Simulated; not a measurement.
The lawrencium ion Lr+, configuration [Rn] 5f14 7s2. Method: Dirac Kohn-Sham, LDA (Slater exchange, Perdew-Zunger correlation), spin-unpolarised, spherical densities, point nucleus; computed with a radial shooting solver on a logarithmic mesh with Libxc functionals.

Spin-orbit splittings of the eigenvalues, e(l+1/2) - e(l-1/2), with zeta = 2 splitting/(2l+1) and mean radii in bohr:

shell	occ.	splitting (eV)	zeta (eV)	<r> j=l-1/2	<r> j=l+1/2
2p	6	6839	4559	0.03732	0.04919
3p	6	1622	1081	0.1149	0.1361
3d	10	303.3	121.3	0.1165	0.1226
4p	6	446.4	297.6	0.2620	0.3021
4d	10	77.55	31.02	0.2949	0.3061
4f	14	21.93	6.264	0.2874	0.2927
5p	6	119.4	79.57	0.5493	0.6330
5d	10	17.40	6.960	0.6867	0.7148
5f	14	2.660	0.7601	0.9764	1.012
6p	6	18.60	12.40	1.300	1.585

The calculation behind this needed 0.28 s of wall time on one thread (processor not recorded).
